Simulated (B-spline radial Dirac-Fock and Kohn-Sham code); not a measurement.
**Ionisation of each subshell: Po⁵⁹⁺**

System: the Po⁵⁹⁺ ion, [Ar] 3d7; nuclear rms radius 5.5628 fm (A = 209).

Input file task.json (cfg lists n, l and occupation; rrms is the nuclear radius in fm):

```json
{"items": [{
  "Z": 84,
  "q": 59,
  "cfg": [[1, 0, 2], [2, 0, 2], [2, 1, 6], [3, 0, 2], [3, 1, 6], [3, 2, 7]],
  "A": 209,
  "rrms": 5.5628,
  "do": ["binding"]
}]}
```

Command: `python xray_run.py task.json out`

These are calculated numbers from an atomic code on a B-spline grid; the model is Dirac-Fock (average of configuration) total-energy differences with a finite nucleus, the Breit interaction including its frequency dependence, and self-energy and vacuum-polarisation corrections. Electron correlation is not included. Energies are counted from the vacuum level.

All terms are in eV, carry their sign (relaxation lowers the binding energy) and add up to the binding energy; ⟨r⟩ is the mean radius of the orbital in the initial state.

| subshell | −ε (Koopmans) | relaxation | Breit | QED | binding energy | ⟨r⟩ (bohr) |
| --- | --- | --- | --- | --- | --- | --- |
| K | 97642.5 | -49.58 | -350.30 | -186.12 | 97056.5 | 0.016 |
| L1 | 20871.9 | -16.15 | -42.53 | -29.48 | 20783.7 | 0.064 |
| L2 | 20205.2 | -20.17 | -69.12 | -1.34 | 20114.5 | 0.053 |
| L3 | 17723.5 | -16.67 | -39.40 | -3.62 | 17663.9 | 0.062 |
| M1 | 7692.4 | -2.37 | -9.65 | -7.49 | 7672.9 | 0.163 |
| M2 | 7405.6 | -2.95 | -15.63 | -0.64 | 7386.4 | 0.153 |
| M3 | 6796.7 | -2.29 | -8.71 | -1.12 | 6784.6 | 0.167 |
| M4,5 | 6307.5 | -3.22 | -5.80 | 0.19 | 6298.6 | 0.149 |

For the deepest level, K (1s), the Breit terms make up -0.361 % of the binding energy, QED -0.192 % and orbital relaxation -0.051 %.

Spin-orbit splittings: 2p 2450.7 eV, 3p 601.8 eV.

Going to the tabulated ground configuration of the next ion removes an electron from M4,5 (3d), computed at 6298.6 eV. NIST lists 6248 ± 7 eV as the ionisation energy of this species (theoretical), -50.63 eV from the computed value. Where a p, d or f shell is open in either ion the computed value averages over both j values and all terms, while the table refers to the lowest levels; that difference holds spin-orbit splitting (largest in heavy or highly charged ions), term energies where several electrons share open shells, and correlation, and it can reach 10 % or more.
